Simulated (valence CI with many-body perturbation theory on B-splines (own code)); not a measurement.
Energy levels of Og113+

Calculated by valence CI with perturbative core correlation (CI+MBPT): three valence electrons over a frozen Dirac-Fock core [He], radial functions for each j: 11 s, 11 p, 9 d, 7 f, 5 g, 2 h, 1 i, with the one-electron correlation potential Σ1, the two-electron term Σ2, the three-electron term Σ3, Breit, model QED; selected CI, second order for the rest (own B-spline code, finite nucleus).

The last digits are not significant, and no measured levels were compared; by estimate large intervals hold to a few tenths of a per cent, small ones and those within an open d or f shell to about a per cent. The start configuration was taken from a lighter ion of the sequence.

Levels 1 to 45 of 98, with energies above the lowest level, (2s^2 2p1/2) J=1/2. "Leading %" is the weight of the configuration and term that name the level; weights of strongly mixed levels are sums over their largest components and can fall short. In the jj column 3d3/2^4 stands for four electrons in 3d with j = 3/2. Lifetimes count E1, E2, E3, M1 and M2 decay at the calculated energies, and are blank where another channel may lead or the interval is too uncertain; long ones can be off by a factor of two.

| No. | Configuration | Term | J | E (× 10³ cm⁻¹) | Leading % | g | Lifetime | Second component | Leading jj |
| --- | --- | --- | --- | --- | --- | --- | --- | --- | --- |
| 1 | 2s²2p | ²P° | 1/2 | 0.00 | 100 | 0.499 |  |  | 2s^2 2p1/2 (100 %) |
| 2 | 2s2p² | ⁴P | 1/2 | 3199.4 | 45 | 1.855 | 56.7 ps | 33 % 2s2p² ²S | 2s 2p1/2^2 (100 %) |
| 3 | 2s²2p | ²P° | 3/2 | 125390 | 97 | 1.236 | 16.6 fs |  | 2s^2 2p3/2 (97 %) |
| 4 | 2s2p² | ⁴P | 3/2 | 126780 | 89 | 1.551 | 34.5 fs | 7 % 2s2p² ²D | 2s 2p1/2 2p3/2 (100 %) |
| 5 | 2s2p² | ²D | 5/2 | 126990 | 66 | 1.212 | 932 fs | 34 % 2s2p² ⁴P | 2s 2p1/2 2p3/2 (100 %) |
| 6 | 2s2p² | ²D | 3/2 | 128390 | 60 | 0.903 | 407 as | 39 % 2s2p² ²P | 2s 2p1/2 2p3/2 (100 %) |
| 7 | 2s2p² | ²P | 1/2 | 128460 | 67 | 1.274 | 396 as | 33 % 2s2p² ⁴P | 2s 2p1/2 2p3/2 (100 %) |
| 8 | 2p³ | ²P° | 3/2 | 131600 | 48 | 1.238 | 556 as | 27 % 2p³ ²D° | 2p1/2^2 2p3/2 (97 %) |
| 9 | 2s2p² | ⁴P | 5/2 | 252650 | 66 | 1.355 | 1.61 fs | 34 % 2s2p² ²D | 2s 2p3/2^2 (100 %) |
| 10 | 2s2p² | ²S | 1/2 | 254480 | 67 | 1.835 | 514 as | 22 % 2s2p² ⁴P | 2s 2p3/2^2 (100 %) |
| 11 | 2s2p² | ²P | 3/2 | 254520 | 56 | 1.114 | 264 as | 33 % 2s2p² ²D | 2s 2p3/2^2 (100 %) |
| 12 | 2p³ | ⁴S° | 3/2 | 256010 | 56 | 1.383 | 268 as | 44 % 2p³ ²D° | 2p1/2 2p3/2^2 (100 %) |
| 13 | 2p³ | ²D° | 5/2 | 256050 | 100 | 1.088 | 272 as |  | 2p1/2 2p3/2^2 (100 %) |
| 14 | 2p³ | ²P° | 1/2 | 257120 | 100 | 0.499 | 262 as |  | 2p1/2 2p3/2^2 (100 %) |
| 15 | 2s²3s | ²S | 1/2 | 295550 | 94 | 1.932 | 293 as |  | 2s^2 3s (94 %) |
| 16 | 2s²3p | ²P° | 1/2 | 296370 | 81 | 0.689 | 1.71 fs | 9 % 2s2p3s ²P° | 2s^2 3p1/2 (81 %) |
| 17 | 2s2p3s | ⁴P° | 1/2 | 296840 | 84 | 2.251 | 309 as | 10 % 2s2p3s ²P° | 2s 2p1/2 3s (94 %) |
| 18 | 2s2p3s | ⁴P° | 3/2 | 297010 | 56 | 1.428 | 280 as | 44 % 2s2p3s ²P° | 2s 2p1/2 3s (100 %) |
| 19 | 2s2p3p | ⁴D | 1/2 | 297400 | 73 | 0.164 | 508 as | 22 % 2s2p3p ²P | 2s 2p1/2 3p1/2 (100 %) |
| 20 | 2s2p3p | ⁴D | 3/2 | 297550 | 37 | 0.981 | 183 as | 37 % 2s2p3p ²D | 2s 2p1/2 3p1/2 (100 %) |
| 21 | 2s2p3s | ²P° | 1/2 | 297890 | 91 | 0.512 | 335 as | 9 % 2s²3p ²P° | 2s 2p1/2 3s (91 %) |
| 22 | 2s2p3p | ⁴P | 1/2 | 298830 | 43 | 1.805 | 267 as | 32 % 2s2p3p ²S | 2s 2p1/2 3p1/2 (97 %) |
| 23 | 2p²3s | ⁴P | 1/2 | 300810 | 42 | 1.937 | 334 as | 31 % 2p²3s ²S | 2p1/2^2 3s (94 %) |
| 24 | 2p²3p | ²P° | 1/2 | 301220 | 48 | 0.599 | 126 as | 35 % 2p²3p ⁴D° | 2p1/2^2 3p1/2 (95 %) |
| 25 | 2s²3p | ²P° | 3/2 | 333490 | 95 | 1.290 | 2.04 fs |  | 2s^2 3p3/2 (95 %) |
| 26 | 2s²3d | ²D | 3/2 | 334210 | 91 | 0.763 | 67.9 as |  | 2s^2 3d3/2 (91 %) |
| 27 | 2s2p3p | ⁴P | 3/2 | 334720 | 36 | 1.425 | 2.24 fs | 24 % 2s2p3p ⁴D | 2s 2p1/2 3p3/2 (99 %) |
| 28 | 2s2p3p | ²D | 5/2 | 334920 | 44 | 1.243 | 2.78 fs | 40 % 2s2p3p ⁴D | 2s 2p1/2 3p3/2 (100 %) |
| 29 | 2s2p3p | ²D | 3/2 | 335080 | 46 | 1.116 | 1.46 fs | 25 % 2s2p3p ²P | 2s 2p1/2 3p3/2 (96 %) |
| 30 | 2s2p3p | ²P | 1/2 | 335120 | 44 | 1.368 | 487 as | 22 % 2s2p3p ²S | 2s 2p1/2 3p3/2 (100 %) |
| 31 | 2s2p3d | ⁴F° | 3/2 | 335370 | 63 | 0.592 | 219 as | 15 % 2s2p3d ²D° | 2s 2p1/2 3d3/2 (100 %) |
| 32 | 2s2p3d | ²F° | 5/2 | 335570 | 40 | 0.924 | 432 as | 34 % 2s2p3d ⁴F° | 2s 2p1/2 3d3/2 (100 %) |
| 33 | 2s2p3d | ²P° | 3/2 | 335730 | 29 | 1.034 | 62.6 as | 27 % 2s2p3d ²D° | 2s 2p1/2 3d3/2 (100 %) |
| 34 | 2s2p3d | ⁴D° | 1/2 | 335800 | 51 | 0.477 | 56.4 as | 44 % 2s2p3d ²P° | 2s 2p1/2 3d3/2 (100 %) |
| 35 | 2p²3p | ²P° | 3/2 | 338430 | 37 | 1.289 | 891 as | 18 % 2p²3p ⁴D° | 2p1/2^2 3p3/2 (95 %) |
| 36 | 2p²3d | ²D | 3/2 | 339000 | 45 | 0.755 | 346 as | 30 % 2p²3d ⁴F | 2p1/2^2 3d3/2 (95 %) |
| 37 | 2s²3d | ²D | 5/2 | 341280 | 95 | 1.160 | 92.1 as |  | 2s^2 3d5/2 (95 %) |
| 38 | 2s2p3d | ⁴P° | 5/2 | 342410 | 34 | 1.289 | 92.1 as | 32 % 2s2p3d ⁴D° | 2s 2p1/2 3d5/2 (100 %) |
| 39 | 2s2p3d | ²F° | 7/2 | 342620 | 44 | 1.164 | 93.0 as | 34 % 2s2p3d ⁴F° | 2s 2p1/2 3d5/2 (100 %) |
| 40 | 2s2p3d | ²F° | 5/2 | 342770 | 44 | 1.032 | 90.5 as | 28 % 2s2p3d ²D° | 2s 2p1/2 3d5/2 (100 %) |
| 41 | 2s2p3d | ²P° | 3/2 | 342830 | 40 | 1.153 | 89.8 as | 28 % 2s2p3d ²D° | 2s 2p1/2 3d5/2 (100 %) |
| 42 | 2p²3d | ²D | 5/2 | 346060 | 39 | 1.160 | 91.1 as | 17 % 2p²3d ⁴D | 2p1/2^2 3d5/2 (95 %) |
| 43 | 2p³ | ²P° | 3/2 | 382850 | 50 | 1.233 | 178 as | 28 % 2p³ ²D° | 2p3/2^3 (100 %) |
| 44 | 2s²4s | ²S | 1/2 | 392750 | 95 | 1.966 | 458 as |  | 2s^2 4s (95 %) |
| 45 | 2s²4p | ²P° | 1/2 | 393050 | 94 | 0.635 | 707 as |  | 2s^2 4p1/2 (94 %) |

The ionisation energy to 2s² ¹S0 of the next ion comes out as 62383 eV. All 98 levels together are meant to be complete up to 426280 × 10³ cm⁻¹.

The calculation behind this took 1.8 min (wall time) on one thread of Arm Neoverse V1. The host was shared with other jobs.
